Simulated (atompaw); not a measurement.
## How hard is this carbon (C) PAW (atompaw) potential?

carbon, PAW, made with atompaw 4.2.0.5 (LDA (PW92), scalar-relativistic). Core [He], reference 2s2 2p1.5 (charge +0.5). Waves: 2s (bound): rc 3.00 bohr; 2s channel at -0.35 Ry: rc 3.00 bohr; 2p (bound): rc 3.00 bohr; 2p channel at -0.3 Ry: rc 3.00 bohr. Local part: troulliermartins scheme with l = 2 at 0.5 Ry, radius 2.60 bohr. Core correction: smooth core density matched at 2.70 bohr. Augmentation charge: besselshape compensation charge, radius 2.95 bohr; PAW radius 3.00 bohr; waves and projectors: custom polynom vanderbiltortho.

The pseudo-atom Hamiltonian at the reference potential is diagonalised in spherical Bessel functions j_l(qr) that vanish at 20 bohr, with q² up to the cutoff. All-electron valence levels (Ry): 2s -1.4144, 2p -0.7970.

How do the lowest levels (Ry) of each channel move with the cutoff, and are there ghosts?

```csv
cutoff (Ry),s #1,p #1,d #1,f #1,f #2,Σ f·Δε (mRy)
8,-1.4143,-0.7965,-0.0167,0.0411,0.1637,1.0
10,-1.4144,-0.7967,-0.0168,0.0411,0.1637,0.6
12,-1.4144,-0.7968,-0.0168,0.0411,0.1637,0.3
15,-1.4144,-0.7970,-0.0168,0.0411,0.1637,0.1
400,-1.4144,-0.7970,-0.0168,0.0411,0.1637,0.0
```

Result: no extra level below or beside the all-electron valence levels (s, p, d, f tested); 10 mRy is reached at 6 Ry and 1 mRy at 10 Ry.

The atompaw run behind this took 0.67 s on one thread (processor not recorded).
